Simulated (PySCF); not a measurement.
Predicted microwave data (PBE0/pcSseg-1 in PySCF (dipole) on a GFN2-xTB geometry, gas phase) for one isomer of C6H9FSSi:

- Rotational constants: A = 1989, B = 775.4, C = 616.4 MHz
- Dipole components: |μa| = 0.13 D, |μb| = 0.45 D, |μc| = 0.70 D
- Inertial defect: -85.87 u·Å²
- κ: -0.77

Task: Which structure is it? (One computed conformer of each.)
A. `[CH3:1][C:2]#[C:3][C@@:4]1([F:5])[CH2:6][SiH2:7][S:8][CH2:9]1` with C3–C4–C6–Si7 75°, C4–C6–Si7–S8 24°, C6–Si7–S8–C9 2°, Si7–S8–C9–C4 -28°
B. `[CH:1]#[C:2][C@@H:3]1[CH2:4][C@:5]1([CH2:6][F:7])[S:8][SiH3:9]` with C4–C5–C6–F7 137°, C4–C5–S8–Si9 -147°
C. `[CH3:1][Si@H:2]([CH2:3][F:4])[c:5]1[cH:6][cH:7][cH:8][s:9]1` with C1–Si2–C3–F4 -60°, C1–Si2–C5–C6 109°
D. `[CH2:1]=[C:2]1[CH2:3][C:4]([F:5])=[C:6]([S:7][SiH3:8])[CH2:9]1` with C4–C6–S7–Si8 0°
E. `[CH:1]#[C:2][C@@H:3]([CH3:4])[C@@H:5]1[S:6][CH2:7][Si@@H:8]1[F:9]` with C2–C3–C5–S6 173°
F. `[CH:1]#[C:2][C@@H:3]([CH3:4])[C@@H:5]1[S:6][CH2:7][Si@H:8]1[F:9]` with C2–C3–C5–S6 169°

Result: C. It is C[Si@H](CF)c1cccs1, an asymmetric top, point group C1. The candidates at the same level (rigid rotor, commonest isotopes):

```
                        SMILES  A (MHz)  B (MHz)  C (MHz)  μa (D)  μb (D)  μc (D)  Δ (u·Å²)  point group           rotor
       CC#C[C@@]1(F)C[SiH2]SC1     1448    881.0    753.8    0.92    1.07    1.44   -252.25           C1  asymmetric top
 C#C[C@@H](C)[C@@H]1SC[Si@H]1F     1489    997.8    650.8    0.41    0.29    1.27    -69.44           C1  asymmetric top
C#C[C@@H](C)[C@@H]1SC[Si@@H]1F     1521     1066    685.9    0.41    0.42    0.93    -69.43           C1  asymmetric top
   C#C[C@@H]1C[C@]1(CF)S[SiH3]     1299     1132    839.1    0.54    1.36    0.06   -233.30           C1  asymmetric top
        C=C1CC(F)=C(S[SiH3])C1     2598    713.7    567.6    0.91    0.67    0.00    -12.27           Cs  asymmetric top
            C[Si@H](CF)c1cccs1     1989    775.4    616.4    0.13    0.45    0.70    -85.87           C1  asymmetric top
```

`C#C[C@@H]1C[C@]1(CF)S[SiH3]` has B 46 % too high; `C=C1CC(F)=C(S[SiH3])C1` has A 31 % too high; `C#C[C@@H](C)[C@@H]1SC[Si@H]1F` has B 29 % too high; `C#C[C@@H](C)[C@@H]1SC[Si@@H]1F` has B 37 % too high; `CC#C[C@@]1(F)C[SiH2]SC1` has A 27 % too low. No structure here is proved a minimum.

Timing: 6 timed runs behind this (PBE0/pcSseg-1 NMR shielding; inputs of 18 atoms) took 67 to 86 s of wall time each (median 76 s), on one thread of Arm Neoverse N1 (where recorded). Some hosts were shared with other jobs, which can slow a run.
